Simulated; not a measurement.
C$_{2}$H$_{4}$F$_{3}$GaO (`FC(F)(F)C[O][GaH2]`) from Hartree–Fock to CCSD(T)

Z-matrix (Å, degrees):
```
C
F 1 1.338
F 1 1.348 2 107.4
F 1 1.333 2 107.9 3 -115.0
C 1 1.516 2 110.8 3 121.3
O 5 1.384 1 111.0 2 -177.0
H 5 1.099 1 106.2 2 -52.7
H 5 1.096 1 107.0 2 62.6
Ga 6 1.801 5 122.3 1 84.6
H 9 1.552 6 112.9 5 -167.5
H 9 1.560 6 115.1 5 15.5
```

The species carries charge 0 and has multiplicity 1. Correlated methods include outer-core shells of Ga, which these sets cover unevenly. Scalar relativity is left out up to krypton. The structure was optimised at the PBE0-D4/def2-TZVP level. It is one conformer, not always the lowest. Frozen core, restricted reference, the Gaussian-basis code of the program.

```csv
basis,HF (Eh),MP2 corr.,CCSD corr.,(T),CCSD(T) total
def2-SVP,-2373.91103,-1.21338,-1.23838,-0.02989,-2375.17930
def2-TZVPP,-2374.71383,-1.53232,-1.54847,-0.05414,-2376.31644
def2-QZVPP,-2374.77445,-1.89259,–,–,–
```

Wall-clock times of runs on this molecule (11 atoms): PBE0-D4/def2-SVP single point, 1.8 s; PBE0-D4/def2-TZVP vibrational analysis, 4.6 min. They ran on 4 threads of Arm Neoverse V2. The hosts were shared, so the times are rough. The program was a development build.
